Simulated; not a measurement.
Reaction (isomerisation): `CNB[SiH2]C` → `BN([SiH3])CC`

Computed with an electronic-structure code on PBE0-D4/def2-TZVP structures; ΔE is electronic, products minus reactants. CBS: MP2 limit from def2 TZ/QZ plus the TZ coupled-cluster correction, frozen cores. Functionals use def2-TZVPP. B3LYP here is the variant with VWN-RPA as its local correlation; programs differ in this. HSE06 is defined as in plane-wave codes. Each species was taken in one conformer, which may not be the lowest.

`CNB[SiH2]C`:

Z-matrix (Å, degrees):
```
C
N 1 1.447
H 1 1.094 2 111.4
H 1 1.089 2 108.9 3 119.6
H 1 1.094 2 111.4 3 -120.7
B 2 1.385 1 127.1 3 -119.4
H 2 1.009 1 113.4 3 60.6
Si 6 2.015 2 120.3 1 179.9
H 6 1.202 2 117.0 1 -0.1
C 8 1.885 6 112.7 2 0.3
H 8 1.495 6 110.3 2 -121.4
H 8 1.495 6 110.4 2 121.9
H 10 1.094 8 111.0 6 60.2
H 10 1.092 8 111.3 6 -180.0
H 10 1.094 8 111.1 6 -60.2
```

`BN([SiH3])CC`:

```xyz
15

B    -0.835   -0.987   -1.378
N    -0.341   -0.520   -0.159
Si    0.563   -1.538    0.940
C    -0.575    0.863    0.270
C     0.549    1.796   -0.140
H    -1.483   -0.248   -2.067
H    -0.610   -2.114   -1.714
H    -0.179   -1.651    2.226
H     0.748   -2.870    0.325
H     1.885   -0.927    1.245
H    -1.518    1.201   -0.165
H    -0.703    0.888    1.359
H     0.350    2.813    0.207
H     1.505    1.476    0.279
H     0.646    1.818   -1.228
```

```json
{"level": "LDA (SPW92)", "ΔE (kcal/mol)": "-1.1", "difference from CCSD(T)/CBS": "3.7"}
{"level": "r2SCAN-D4", "ΔE (kcal/mol)": "-2.2", "difference from CCSD(T)/CBS": "2.6"}
{"level": "B97M-V", "ΔE (kcal/mol)": "-2.4", "difference from CCSD(T)/CBS": "2.4"}
{"level": "ωB97X-V", "ΔE (kcal/mol)": "-4.3", "difference from CCSD(T)/CBS": "0.5"}
{"level": "PBE-QIDH", "ΔE (kcal/mol)": "-3.8", "difference from CCSD(T)/CBS": "1.0"}
{"level": "PBE", "ΔE (kcal/mol)": "1.1", "difference from CCSD(T)/CBS": "5.9"}
{"level": "B3LYP", "ΔE (kcal/mol)": "-2.6", "difference from CCSD(T)/CBS": "2.2"}
{"level": "r2SCANh", "ΔE (kcal/mol)": "-2.3", "difference from CCSD(T)/CBS": "2.5"}
{"level": "r2SCAN0", "ΔE (kcal/mol)": "-2.9", "difference from CCSD(T)/CBS": "1.9"}
{"level": "HSE06", "ΔE (kcal/mol)": "-0.6", "difference from CCSD(T)/CBS": "4.2"}
{"level": "BHLYP", "ΔE (kcal/mol)": "-5.0", "difference from CCSD(T)/CBS": "-0.2"}
{"level": "CAM-B3LYP", "ΔE (kcal/mol)": "-4.2", "difference from CCSD(T)/CBS": "0.6"}
{"level": "RPA@PBE/def2-TZVPP", "ΔE (kcal/mol)": "-6.1", "difference from CCSD(T)/CBS": "-1.3"}
{"level": "CCSD/def2-SVP", "ΔE (kcal/mol)": "-5.6", "difference from CCSD(T)/CBS": "-0.8"}
{"level": "SCS-MP2/def2-QZVPP", "ΔE (kcal/mol)": "-7.1", "difference from CCSD(T)/CBS": "-2.3"}
{"level": "MP2/CBS(def2)", "ΔE (kcal/mol)": "-6.4", "difference from CCSD(T)/CBS": "-1.6"}
{"level": "CCSD(T)/CBS", "ΔE (kcal/mol)": "-4.8", "difference from CCSD(T)/CBS": "0"}
```

Largest T1 diagnostic among the species: 0.013.

The D4 term adds −1.6 kcal/mol with B3LYP and −0.8 kcal/mol with PBE0; it sums over pairs of atoms, weighted by their polarisabilities, and B3LYP, whose exchange is more repulsive, gets the larger term. From r2SCAN to r2SCAN0 (25 % exact exchange), in def2-TZVPP and without D4, ΔE moves by −0.9 kcal/mol.

CCSD(T)/CBS has its own doubt, a few kJ/mol and more with outer-core shells, so smaller differences from it don't rank the levels.

Wall-clock times of runs on species here (15 atoms): PBE0-D4/def2-TZVPP single point (2 runs), 2.7 to 7 s each; CCSD(T)/def2-SVP single point (2 runs), 6 to 15 s each; wB97X-V/def2-TZVPP single point (2 runs), 6.5 to 18 s each; MP2/def2-QZVPP single point (2 runs), 25 to 62 s each; PBE0-D4/def2-TZVP relaxation (2 runs), 21 to 71 s each; CCSD(T)/def2-TZVPP single point (2 runs), 6.9 to 24 min each. They ran on 4 threads of Arm Neoverse N1 or Intel Xeon Platinum 8581C. The hosts were shared, and the program was a development build.
